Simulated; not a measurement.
Reactions of `NC1=N[SiH]1[SiH3]`.

Isolated molecules relaxed with PBE0-D4/def2-TZVP; ΔE leaves out vibrations. CCSD(T)/CBS is the MP2 limit (def2-TZVPP, def2-QZVPP) plus CCSD(T) − MP2 in def2-TZVPP, frozen cores. This one scheme is used for every species, atoms too. Functionals use def2-TZVPP. B3LYP here is the variant with VWN-RPA as its local correlation; programs differ in this. No spin–orbit coupling; open shells (•) take unrestricted orbitals. Spin–orbit coupling would lower the free atoms: a little for C, Si. Each species was taken in one conformer, which may not be the lowest.

```csv
reaction,CCSD(T)/CBS(def2) (kcal/mol)
`NC1=N[SiH]1[SiH3]` + H₂ → `[SiH3][SiH]1C=N1` + NH₃,-4.2
`NC1=N[SiH]1[SiH3]` → C• + 6 H• + 2 N• + 2 Si•,896.6
`NC1=N[SiH]1[SiH3]` + CH₄ → `C[SiH]1N=C1N` + SiH₄,?
`NC1=N[SiH]1[SiH3]` + H₂S → `NC1=N[SiH]1S` + SiH₄,-15.2
```

Problem. Fill in the missing values. (Best estimate.)

Solution. The calculation gave: `NC1=N[SiH]1[SiH3]` + CH₄ → `C[SiH]1N=C1N` + SiH₄: +1.1 kcal/mol.

Largest T1 diagnostic: 0.017, for `[SiH3][SiH]1C=N1`.

Wall-clock times of runs on species here (2 to 11 atoms): PBE0-D4/def2-TZVPP single point (9 runs), 0.05 to 3.7 s each; MP2/def2-QZVPP single point (4 runs), 17 to 27 s each. They ran on 2 to 4 threads of AMD EPYC 7R13 or Arm Neoverse V1 (where recorded). Some hosts were shared, and the program was a development build.
